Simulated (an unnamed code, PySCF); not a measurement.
Energy difference R1 → P1 + 0.5 P2, each structure at its B3LYP-D3(BJ)/def2-TZVP stationary point, reached from a drawn start (curvature not checked).
R1: C3H9Ga (SMILES [CH3][Ga]([CH3])[CH3]), charge 0, multiplicity 1.
P1: C2H6Ga (SMILES [CH3][Ga][CH3]), charge 0, multiplicity 2.
P2: C2H6 (SMILES CC), charge 0, multiplicity 1.

P less R. No zero-point or thermal terms; singlets are restricted closed shells; open shells are unrestricted; no spin–orbit coupling.

Correlated levels freeze the cores. In cc and def2 sets filled d and f shells under p-block atoms count as core. CBS(a, b) extrapolates the correlation energy as X⁻³ and adds the Hartree–Fock energy of set b.

Run with the unnamed code (Gaussian basis) for Hartree–Fock, density functionals and correlated methods; PySCF for the D3/D4 terms. No computed number here is a measurement.

The comparison value is 30.06 kcal/mol (MP2/CBS(aug-cc-pVTZ, aug-cc-pVQZ) + ΔCCSD(T)/aug-cc-pVTZ). It is a level with limits of its own, not the exact answer.

### Question
Order these levels by how close they come to the comparison value for the reaction energy, closest first: BLYP-D4/def2-TZVPPD, PBE-D3(BJ)/def2-TZVPPD, PBE0-D4/def2-TZVPPD, PBE/def2-TZVPPD, BLYP-D3(BJ)/def2-TZVPPD. Give each level's value less the comparison value.

### Answer
PBE0-D4/def2-TZVPPD (-0.53 kcal/mol), PBE-D3(BJ)/def2-TZVPPD (-1.93 kcal/mol), PBE/def2-TZVPPD (-2.56 kcal/mol), BLYP-D4/def2-TZVPPD (-2.99 kcal/mol), BLYP-D3(BJ)/def2-TZVPPD (-4.02 kcal/mol)

The unnamed code is an electronic-structure program.
